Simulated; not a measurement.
Species: Fr I. Configuration: [Rn] 7s1. Calculated with a radial shooting solver on a logarithmic mesh with Libxc functionals: scalar-relativistic Kohn-Sham, PBEsol, spin-polarised, spherical densities, point nucleus; open shells are filled with parallel spins first (spin-orbit coupling, left out, can overturn this in heavy ions).

Normalised radial functions P(r) = r R(r), r in bohr:

```
   r/bohr * 6s down, o 6p up, + 6p down (the largest magnitude, 0.895, reaches the edge; | marks zero, & curves that meet)
 0.001546                             & *
 0.002518                             &  *
 0.004135                             &  *
 0.006736                             |& *
  0.01106                             | &
  0.01802                             *  &
  0.02936                         *   |   &
  0.04821                         *   |  &
  0.07853                           & | *
    0.129                        &    |      *
   0.2101                        *    |  &
    0.345                       *     |     &
    0.562                    &        |             *
   0.9156                        & *  |
    1.503  *                          |                  &
    2.449             *               |                   &
    4.022                           * |      &
    6.552                             *&
    10.76                             &
    17.53                             &
```

6s down: eigenvalue -28.457 eV, 5 radial nodes at r = 0.0169, 0.0690, 0.177, 0.394, 0.880 bohr, <r> = 1.76 bohr, 90 % of the charge inside 2.52 bohr. 6p up: eigenvalue -12.230 eV, 4 radial nodes at r = 0.0641, 0.183, 0.428, 1.01 bohr, <r> = 2.27 bohr, 90 % of the charge inside 3.34 bohr. 6p down: eigenvalue -12.133 eV, 4 radial nodes at r = 0.0641, 0.183, 0.428, 1.01 bohr, <r> = 2.25 bohr, 90 % of the charge inside 3.30 bohr.

Run time: the run behind this needed 0.44 s (wall time) on one thread (processor not recorded).
